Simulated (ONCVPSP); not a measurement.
# Pseudopotential generation for Po (Z = 84): ONCV, PBE, fully relativistic.

polonium, optimised norm-conserving Vanderbilt (ONCV), made with ONCVPSP 4.0.1 (PBE, fully relativistic). Core [Xe] 4f14, reference 5d10 6s2 6p4. Waves: 6s: rc 1.40 bohr, ncon 4, nbas 9, qcut 4.1 1/bohr, 1 projector; 6p: rc 1.90 bohr, ncon 4, nbas 9, qcut 4.3 1/bohr, 1 projector; 5d: rc 1.50 bohr, ncon 5, nbas 10, qcut 12 1/bohr, 2 projectors, debl 1.4 Ha. Local part: polynomial inside 1.35 bohr (lpopt 1, dvloc0 0 Ha). Core correction: Teter function fitted to the true core (icmod 2), fcfact 0.65.

Open shells are filled in proportion to 2j + 1.

Question: Does the generator finish with these settings?

Answer: No. ONCVPSP 4.0.1 stopped with "optimize: ERROR ps0norm > uunorm, code will stop": the continuity conditions at rc already need more norm inside rc than the all-electron wave has, so norm conservation cannot be met. It happened in the s channel.

Cost: the ONCVPSP run behind this lasted 0.54 s of wall time on one thread (processor not recorded).
